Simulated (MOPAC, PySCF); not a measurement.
C₄H₆S, SMILES `S=CC1CC1` (S–C–C–C torsion 147°), neutral singlet in the gas phase. 

Cartesian coordinates (Å):
```xyz
11

S      2.8495    -0.7585     0.7102
C      1.5129    -0.2326    -0.0409
C      0.1649    -0.2308     0.5002
C     -0.7794     0.8987     0.0956
C     -1.0028    -0.4580    -0.4569
H      1.5901     0.1675    -1.0555
H      0.0616    -0.6219     1.5026
H     -0.3802     1.6624    -0.5578
H     -1.4379     1.2649     0.8706
H     -0.7591    -0.6388    -1.4949
H     -1.8196    -1.0530    -0.0733
```
Charge 0, multiplicity 1.

All levels are single points at this geometry (B3LYP-D3(BJ)/def2-TZVP); Pople sets use spherical d functions. Orbital energies aren't observables, and empty levels follow the basis.

PM3 in MOPAC gives dipole (D) = 3.44.

Question: Estimate the dipole (D) from each of these levels: B3LYP-D3(BJ)/def2-TZVP in PySCF; M06-2X/def2-TZVP in PySCF; PBE-D3(BJ)/def2-TZVP in PySCF; B3LYP/6-311+G** in PySCF; B3LYP/6-31G* in PySCF; B3LYP/LANL2DZ in PySCF; M06-2X/6-31G* in PySCF; SVWN5/6-31G* in PySCF; HF/3-21G in PySCF; HF/STO-3G in PySCF; AM1 in MOPAC; PM7 in MOPAC.

Answer: 
```csv
level,dipole (D)
B3LYP-D3(BJ)/def2-TZVP in PySCF,3.34
M06-2X/def2-TZVP in PySCF,3.28
PBE-D3(BJ)/def2-TZVP in PySCF,3.34
B3LYP/6-311+G** in PySCF,3.48
B3LYP/6-31G* in PySCF,3.58
B3LYP/LANL2DZ in PySCF,3.62
M06-2X/6-31G* in PySCF,3.45
SVWN5/6-31G* in PySCF,3.59
HF/3-21G in PySCF,3.98
HF/STO-3G in PySCF,1.66
AM1 in MOPAC,3.39
PM7 in MOPAC,2.61
```
